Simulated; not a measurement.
`[NH2][Al]1[CH2]C[O]1` + SiH₄ → `[SiH3][Al]1[CH2]C[O]1` + NH₃  (formal exchange of groups at the Al–N bond)

Gas-phase electronic energies from the program, PBE0-D4/def2-TZVP geometries. CCSD(T)/CBS adds triple-zeta CCSD(T) − MP2 to the extrapolated MP2 energy (def2 sets, frozen cores). This one scheme is used for every species. DFT in def2-TZVPP. One conformer a species, not always the lowest.

| species | PBE0-D4 energy (Eh) |
| --- | --- |
| `[NH2][Al]1[CH2]C[O]1` | -452.03836 |
| SiH₄ | -291.75788 |
| `[SiH3][Al]1[CH2]C[O]1` | -687.25423 |
| NH₃ | -56.51608 |

Problem. Work out ΔE.

Solution. ΔE = (-687.25423) + (-56.51608) − (-452.03836) − (-291.75788) = 0.02593 Eh = +0.71 eV. CCSD(T)/CBS gives +0.84 eV.

Largest T1 diagnostic among the species: 0.014.

From PBE to PBE0 (25 % exact exchange), in def2-TZVPP and without D4, ΔE moves by +0.06 eV. In def2-TZVPP, CCSD(T) changes the Hartree–Fock value by −0.15 eV (the triples alone add −0.02 eV) and MP2 changes it by −0.06 eV.

Wall times of runs on species here (4 to 12 atoms): PBE0-D4/def2-TZVPP single point (4 runs), 0.45 to 3.8 s each; CCSD(T)/def2-TZVPP single point (4 runs), 1 s to 3.1 min each. They ran on 2 to 4 threads of AMD EPYC 7R13 or Arm Neoverse V1 (where recorded). Some hosts were shared with other jobs. The program was a development build.
